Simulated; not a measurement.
# Telling isomers of C2H3FSiZn apart by their spectra

These gas-phase data were calculated for one isomer of C2H3FSiZn at PBE0-D3(BJ)/def2-SVP (harmonic, unscaled wavenumbers; equilibrium rotational constants with average atomic masses):

* rotational constants: 15.7, 1.006, 0.9555 GHz
* all wavenumbers above 1500 cm⁻¹: 3467, 2212, 2209, 2127

Candidates:

(1) `C#[C][Zn][SiH2]F`, a singlet
(2) `F[SiH2]C#[C][ZnH]`, a singlet
(3) `F[Si@@H]1C=[CH][Zn]1`, a singlet

Assign the data to one candidate and say why.

Candidate (1). The band at 3467 cm⁻¹ lies where the ≡C–H stretch is expected; (2), (3) have no mode between 3300 and 3560 cm⁻¹.

The same quantities for all candidates:

```
     rotational constants (GHz)  wavenumbers above 1500 cm⁻¹  E above the lowest, PBE0-D3(BJ)/def2-SVP (kcal/mol)
(1)         15.7, 1.006, 0.9555       3467, 2212, 2209, 2127                                                  4.8
(2)        15.8, 0.6351, 0.6151       2274, 2274, 2224, 1914                                                  0.0
(3)          4.854, 1.92, 1.515       3185, 3091, 2203, 1524                                                  4.6
```

Harmonic stretches to hydrogen usually lie a few per cent above observed fundamentals. Programs: an electronic-structure code.

Run times: 6 timed runs behind this (inputs of 8 atoms) needed 63 s to 6.5 min of wall time each (median 3.5 min), on 2 threads of AMD EPYC (Zen 3). Launch command: `dft run input.yaml --threads 2 --pin off --max-ram 4350MiB --events-out events.jsonl --progress --plain --runs-dir runs`. The hosts were shared, and the program was a development build.
